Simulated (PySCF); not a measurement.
**Pu⁸¹⁺: ionisation energy**

Pu⁸¹⁺ [Ne] 3s2 3p1 (2P) → Pu⁸²⁺ [Ne] 3s2 (1S), as a difference of total energies. All numbers are calculated (PySCF 2.14, scalar relativity by spin-free X2C-1e, in an even-tempered Gaussian basis (16 s from 29 bohr⁻², ratio 2.5; 13 p from 37 bohr⁻², ratio 2.5; 4 d from 140 bohr⁻², ratio 2.7; 4 f from 210 bohr⁻², ratio 2.7)). Correlated levels: outer shells: 1s2 frozen; virtual orbitals above 40 to 60 times the deepest correlated orbital energy dropped. The calculations carry no spin-orbit coupling.

```json
{"method": "UHF", "ionisation energy (eV)": "11429.9"}
{"method": "LDA", "ionisation energy (eV)": "11430.7"}
{"method": "PBE", "ionisation energy (eV)": "11433.7"}
{"method": "PBE0", "ionisation energy (eV)": "11433.1"}
{"method": "r2SCAN", "ionisation energy (eV)": "11433.1"}
{"method": "PW91", "ionisation energy (eV)": "11435.2"}
{"method": "BLYP", "ionisation energy (eV)": "11435.4"}
{"method": "MP2 (outer shells)", "ionisation energy (eV)": "11430.7"}
{"method": "SCS-MP2 (outer shells)", "ionisation energy (eV)": "11430.6"}
```

A first-order spin-orbit estimate (lowest level to lowest level, LS coupling) adds 689.1 eV.

Breit and QED terms and the two-electron picture change are absent.

First order in ζ underestimates the shift of j = l − 1/2 levels at high Z.

For comparison: 12260 ± 160 eV (theoretical estimate listed by NIST; NIST Atomic Spectra Database, ionization energies).
